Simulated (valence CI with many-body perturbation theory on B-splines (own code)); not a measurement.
E1 line list for Hs XLVI

Calculated by configuration interaction combined with many-body perturbation theory (CI+MBPT): three valence electrons over a frozen Dirac-Fock core [Kr] 4d10 4f14, a basis of 11 s, 11 p, 9 d, 7 f, 5 g, 2 h, 1 i functions for each j, with the one-electron correlation potential Σ1 (screened to all orders), the two-electron term Σ2, the three-electron term Σ3, Breit, model QED; selected single and double excitations, second order for the rest (own B-spline code, finite nucleus).

No measured spectrum was set against this ion. As an estimate, large intervals hold to a few tenths of a per cent, small ones and those within an open d or f shell to about a per cent. The list stops below the first excitations out of the core. The start configuration was taken from a lighter ion of the sequence.

Lines 1 to 9 of 9 in falling wavelength, among levels below 2804500 cm⁻¹, chosen from the strongest by gf and those to the six lowest levels. Wavelengths and rates use the calculated energies. Electric multipoles are in the length gauge, E1 and E2 with the static RPA response of the core. Weak lines are less certain than strong ones. Lines between different terms over intervals too small for the method are left out, as are lines whose strength nearly cancels. The highest levels of a list are the least certain.

Levels are named by their leading jj configuration (3d3/2^4 stands for four electrons in 3d with j = 3/2), which in mixed levels can hold well under half, so a name can repeat and another be missing. Letters in brackets count levels of one name in rising energy.

```
λ vac (nm)                       Upper               Lower   A (s⁻¹)  S (a.u.) with core polarisation  S without
     13.47  (5s 5p1/2 5p3/2) J=3/2 [a]  (5s^2 5p3/2) J=3/2  4.57e+09                         2.21e-02   2.57e-02
     12.48      (5s 5p1/2 5p3/2) J=5/2  (5s^2 5p3/2) J=3/2  2.59e+10                         1.49e-01   1.73e-01
     11.95          (5s 5p1/2^2) J=1/2  (5s^2 5p1/2) J=1/2  5.90e+10                         9.95e-02   1.16e-01
     11.46  (5s 5p1/2 5p3/2) J=3/2 [b]  (5s^2 5p3/2) J=3/2  3.67e+10                         1.09e-01   1.26e-01
     11.39      (5s 5p1/2 5p3/2) J=1/2  (5s^2 5p3/2) J=3/2  4.21e+10                         6.14e-02   7.14e-02
     11.26          (5s^2 5p3/2) J=3/2  (5s 5p1/2^2) J=1/2  1.14e+08                         3.21e-04   3.70e-04
     4.053  (5s 5p1/2 5p3/2) J=3/2 [a]  (5s^2 5p1/2) J=1/2  3.36e+10                         4.41e-03   5.05e-03
     3.850  (5s 5p1/2 5p3/2) J=3/2 [b]  (5s^2 5p1/2) J=1/2  2.04e+12                         2.30e-01   2.63e-01
     3.842      (5s 5p1/2 5p3/2) J=1/2  (5s^2 5p1/2) J=1/2  3.05e+12                         1.71e-01   1.96e-01
```

Time and hardware: the run behind this took 95 s on one thread of Arm Neoverse V1. The host was shared with other jobs, which can slow a run.
